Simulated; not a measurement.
Polarisability of the astatine ion At3+, [Hg] 6p2, at imaginary frequency. Calculated with a radial shooting solver on a logarithmic mesh with Libxc functionals: scalar-relativistic Kohn-Sham, exchange-only LDA, spin-unpolarised, spherical densities, finite nucleus; Fermi nuclear charge, rms radius 5.5391 fm. Response by self-consistent Sternheimer equations with the Hartree and adiabatic exchange-only LDA kernel, the relativistic mass of each level held fixed and spin-orbit coupling left out.

w (hartree),alpha1(iw) (bohr^3)
0.00266,11.38
0.0143,11.38
0.0360,11.35
0.0697,11.27
0.118,11.05
0.186,10.61
0.280,9.787
0.413,8.494
0.605,6.792
0.892,4.964
1.35,3.337
2.12,2.044
3.59,1.065
6.94,0.4126
17.5,0.09970

Static values: alpha1 = 11.38 bohr^3 (1.687 angstrom^3; uncoupled 19.18). C6 = 79.46, triple-dipole C9 = 624.7 atomic units. One-pole (London) frequency 4 C6 / (3 alpha1^2) = 0.818 hartree, against 1.151 for minus the highest occupied eigenvalue.

The run behind this needed 1.7 s of wall time on one thread (processor not recorded).
